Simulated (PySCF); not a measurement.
C2H4AlCl2NO, neutral, multiplicity 1. Atoms are numbered in the order given.

```xyz
11

Al     0.5317     0.2149    -0.5736
Cl     1.0700     1.9189     0.6001
Cl     1.6687    -1.5436    -0.1422
O     -0.0291     0.4640    -2.1881
H      0.5949     0.7212    -2.8839
C     -3.4482    -0.9074     1.4519
C     -2.2147    -0.5511     0.7848
N     -1.2212    -0.2652     0.2521
H     -3.3684    -1.9317     1.8676
H     -4.2892    -0.8728     0.7312
H     -3.6482    -0.1953     2.2774
```
Charge 0, spin multiplicity 1.

Geometry optimised at PBE-D3(BJ)/def2-SVP. One conformer was computed; it need not be the lowest.

All values below come from PBE/def2-TZVP run with PySCF.

Isolated molecule, no solvent.

Computed frontier levels, gap, dipole moment and polarisability:
highest occupied level: -6.34 eV
lowest empty level: -2.46 eV
orbital gap: 3.88 eV
dipole moment: 8.24 D
quadrupole, principal values (traceless, Buckingham form, about the centre of nuclear charge): -20.60, -15.26, 35.86 D·Å
mean static polarisability: 83.7 bohr³ (12.41 Å³)
polarisability, principal values: 70.0, 78.8, 102.4 bohr³
